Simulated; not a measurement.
The fluorine ion F+, 8 electrons, occupied as [He] 2s2 2p3.75 3p0.25 (fractional occupations, a model configuration).

All-electron calculation, non-relativistic Kohn-Sham, PBE, spin-polarised, spherical densities, point nucleus; open shells are filled with parallel spins first. Program: a radial shooting solver on a logarithmic mesh with Libxc functionals.

Energy parts (eV):
total: -2688.636
kinetic: 2682.957
electron-nucleus: -6275.554
Hartree: 1167.576
exchange-correlation: -263.615

Orbitals (lengths in bohr, moments of r in powers of bohr; r(max) is where P^2 peaks):
| orbital | occ. | eigenvalue (eV) | r(max) |
|---|---|---|---|
| 1s up | 1 | -687.9267 | 0.1146 |
| 1s down | 1 | -686.0351 | 0.1145 |
| 2s up | 1 | -52.2157 | 0.7461 |
| 2s down | 1 | -47.5646 | 0.7550 |
| 2p up | 3 | -33.2639 | 0.6689 |
| 2p down | 0.75 | -28.5756 | 0.6852 |
| 3s up | 0 | -8.1631 | 3.003 |
| 3p up | 0.25 | -5.5049 | 3.735 |
| 3d up | 0 | -2.8757 | 5.535 |

The highest occupied level is 3p up at -5.505 eV. The configuration is held as typed, so some empty levels lie below it. The density falls to 0.001 e/bohr^3 at r = 2.88 bohr. Spin moment in Bohr magnetons: 2.5. The electron density at the nucleus is 452.4 e/bohr^3.

The run behind this took 0.15 s of wall time on one thread (processor not recorded).
